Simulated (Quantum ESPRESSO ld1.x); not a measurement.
Pa V, 87 electrons, occupied as [Rn] 5f1.

Method: Dirac Kohn-Sham, LDA (Slater exchange, Perdew-Zunger correlation), spin-unpolarised, spherical densities, point nucleus; open shells fill j = l - 1/2 first; computed with ld1.x of Quantum ESPRESSO 7.5.

Energy parts (eV):
| part | energy |
|---|---|
| total | -742483 |
| kinetic | 905581 |
| electron-nucleus | -1910021 |
| Hartree | 274312 |
| exchange-correlation | -12354 |

Orbitals (lengths in bohr, moments of r in powers of bohr):
orbital  occ.  eigenvalue (eV)   <1/r>
1s1/2       2          -112748   120.6
2s1/2       2         -21000.9   30.39
2p1/2       2         -20245.4   30.28
2p3/2       4         -16621.7   22.50
3s1/2       2         -5308.65   11.06
3p1/2       2         -4965.59   10.96
3p3/2       4         -4133.19   8.898
3d3/2       4         -3587.53   8.804
3d5/2       6         -3417.64   8.385
4s1/2       2         -1369.78   4.738
4p1/2       2         -1215.97   4.626
4p3/2       4         -999.902   3.914
4d3/2       4         -754.214   3.734
4d5/2       6         -714.371   3.587
4f5/2       6         -391.476   3.316
4f7/2       8         -381.202   3.260
5s1/2       2         -331.359   2.096
5p1/2       2         -272.108   1.984
5p3/2       4         -221.369   1.721
5d3/2       4         -134.712   1.498
5d5/2       6         -127.197   1.444
6s1/2       2         -81.3027  0.9012
6p1/2       2         -63.6354  0.8081
6p3/2       4         -54.3943  0.7086
5f5/2       1         -38.4179  0.9492
5f7/2       0         -37.5641  0.9302

The highest occupied level is 5f5/2 at -38.418 eV. For comparison, the ionisation energy in NIST's Atomic Spectra Database is 44.3 eV (theoretical). In exact Kohn-Sham theory the highest level is minus the ionisation energy, but local and semilocal functionals leave it too shallow, through self-interaction and a potential that decays too fast; potentials with the right tail come closer.

Beside tabulated values, note that spin-unpolarised runs miss the spin-polarisation part of the exchange energy of open shells.

Timing: the run behind this took 0.75 s (wall time) on one thread (processor not recorded).
